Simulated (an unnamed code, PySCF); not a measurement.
The same groups moved round the core (norbornane mercapto+boryl). Isolated molecules, 0 K electronic values unless said otherwise. One relaxed conformer stands for each flexible species; it need not be the lowest. Strings in code marks are SMILES.

Quantity: electronic energy of isomers of C7H13BS relative to `B[C@]12CC[C@](S)(CC1)C2`, in eV.

Level 1: frozen-core MP2/cc-pVDZ // PBE0-D3(BJ)/def2-SVP (unnamed code)
Level 2: B3LYP/6-31G* // PBE0-D3(BJ)/def2-SVP (PySCF)
Level 3: PBE/6-31G* // PBE0-D3(BJ)/def2-SVP (PySCF)
Level 4: HF/cc-pVDZ // PBE0-D3(BJ)/def2-SVP (unnamed code)

| species | level 1 | level 2 | level 3 | level 4 |
|---|---|---|---|---|
| `B[C@@H]1C[C@@H]2CC[C@H]1[C@@H]2S` | 0.121 | 0.118 | 0.097 | 0.094 |
| `B[C@@H]1C[C@@]2(S)CC[C@@H]1C2` | 0.055 | 0.050 | 0.053 | 0.005 |
| `B[C@@]12CC[C@@H](C1)[C@@H](S)C2` | 0.090 | 0.058 | 0.049 | 0.078 |
| `B[C@@H]1[C@@H]2CC[C@@H](C2)[C@H]1S` | 0.118 | 0.104 | 0.098 | 0.072 |
| `B[C@]12CC[C@H](CC1)[C@@H]2S` | 0.055 | 0.077 | 0.067 | 0.071 |
